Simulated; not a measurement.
Results of a calculation; reference values are marked as such.
The einsteinium ion Es4+, 95 electrons, occupied as [Rn] 5f9 (the NIST ground configuration).

Code: a radial shooting solver on a logarithmic mesh with Libxc functionals. Model: scalar-relativistic Kohn-Sham, BLYP, spin-polarised, spherical densities, point nucleus; open shells are filled with parallel spins first (spin-orbit coupling, left out, can overturn this in heavy ions).

Energy parts (eV):
| part | energy |
|---|---|
| total | -920543.81 |
| kinetic | 1124735.20 |
| electron-nucleus | -2364822.26 |
| Hartree | 334246.41 |
| exchange-correlation | -14703.16 |

Orbitals (lengths in bohr, moments of r in powers of bohr; <r^-3> diverges for s and p1/2; r(max) is where P^2 peaks):
orbital  occ.  eigenvalue (eV)       <r^4>  <r^-3>    r(max)
1s up       1        -139434.8   1.300e-07       -  0.007034
1s down     1        -139434.8   1.300e-07       -  0.007034
2s up       1        -26869.90  0.00001715       -   0.04287
2s down     1        -26869.88  0.00001715       -   0.04287
2p up       3        -21651.52  0.00001707   65440   0.03756
2p down     3        -21651.49  0.00001707   65440   0.03756
3s up       1        -6974.841   0.0006040       -    0.1221
3s down     1        -6974.098   0.0006039       -    0.1221
3p up       3        -5552.602   0.0007703   16350    0.1269
3p down     3        -5551.809   0.0007702   16350    0.1269
3d up       5        -4467.485   0.0006015    1685    0.1042
3d down     5        -4466.858   0.0006014    1686    0.1042
4s up       1        -1885.487     0.01176       -    0.2709
4s down     1        -1885.007     0.01176       -    0.2709
4p up       3        -1423.001     0.01710    4469    0.2936
4p down     3        -1422.606     0.01710    4467    0.2936
4d up       5        -1009.826     0.02105   426.0    0.2960
4d down     5        -1009.382     0.02102   425.9    0.2961
4f up       7        -589.4150     0.02165   98.01    0.2535
4f down     7        -588.7045     0.02159   98.00    0.2536
5s up       1        -469.0847      0.1932       -    0.5525
5s down     1        -466.8375      0.1918       -    0.5518
5p up       3        -321.4644      0.3274    1145    0.6188
5p down     3        -318.6072      0.3254    1153    0.6178
5d up       5        -180.5323      0.6230   91.93    0.6902
5d down     5        -177.2639      0.6223   92.53    0.6887
5f up       7         -51.3480       3.159   11.88    0.8347
5f down     2         -48.2230       3.479   11.70    0.8344
6s up       1        -103.7496       4.167       -     1.147
6s down     1        -101.0665       4.306       -     1.151
6p up       3         -67.1684       9.771   198.4     1.375
6p down     3         -65.2833       10.30   190.7     1.386
6d up       0         -35.5146       39.39   9.782     1.843
6d down     0         -34.6291       42.52   9.144     1.875
7s up       0         -34.4107       95.48       -     2.576
7s down     0         -33.9407       99.52       -     2.606

The highest occupied level is 5f down at -48.223 eV. For comparison, the ionisation energy in NIST's Atomic Spectra Database is 54 eV (theoretical). In exact Kohn-Sham theory the highest level is minus the ionisation energy, but local and semilocal functionals leave it too shallow, through self-interaction and a potential that decays too fast; potentials with the right tail come closer. Spin moment in Bohr magnetons: 5. The density falls to 0.001 e/bohr^3 at r = 3.20 bohr. Summed over all electrons, <r^2> = 45.04 bohr^2, which gives a Langevin (diamagnetic) susceptibility term of -35.7 x 10^-6 cm^3/mol.

The calculation behind this took 0.51 s of wall time on one thread (processor not recorded).
